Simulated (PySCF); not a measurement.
## Spin states of FrH

Unrestricted PBE0; basis Fr cc-pVTZ-X2C, H cc-pVTZ-DK; spin-free X2C with a Gaussian nucleus; PySCF 2.14. Outer shells of the fragments: Fr 7s1; H 1s1.

Followed along the bond (rough minima from three points):

| 2Ms+1 | unpaired | ⟨S²⟩ at the start | R at minimum (Å) | Te (eV) |
| --- | --- | --- | --- | --- |
| 1 | none | 0.00 | 2.53 | 0.00 |
| 3 | σ ↑↑ | 2.00 | none in the scan | ≤ 1.94 |

Solutions found at the starting distance of 2.525 Å, counted from the lowest of them; the search is not exhaustive and high or unbound solutions are not listed, so other states can lie among these:

```
2Ms+1  unpaired   term  E (eV)  ⟨S²⟩  ⟨Lz²⟩  μ (D)
    1      none    ¹Σ⁺    0.00  0.00   0.07  -7.33
    3      σ ↑↑    ³Σ⁺    2.06  2.00   0.07   1.90
    3  σ ↑, π ↑     ³Π    3.20  2.00   1.08  -4.98
    1  σ ↓, π ↑  mixed    3.25  1.00   1.08  -2.63
    3  σ ↑, δ ↑     ³Δ    3.57  2.00   4.08   0.09
```

A term symbol is given only where ⟨S²⟩ and ⟨Lz²⟩ are close to those of a pure state; real π, δ and φ orbitals otherwise mix terms. A positive dipole means Fr(−)H(+).

Spin–orbit coupling is left out. Counting both spins, an empty level lies below a filled one in some of these solutions, because spin and occupation are held.

The PySCF run behind this (2 atoms in its input) took 1.8 min of wall time on 2 threads (processor not recorded).
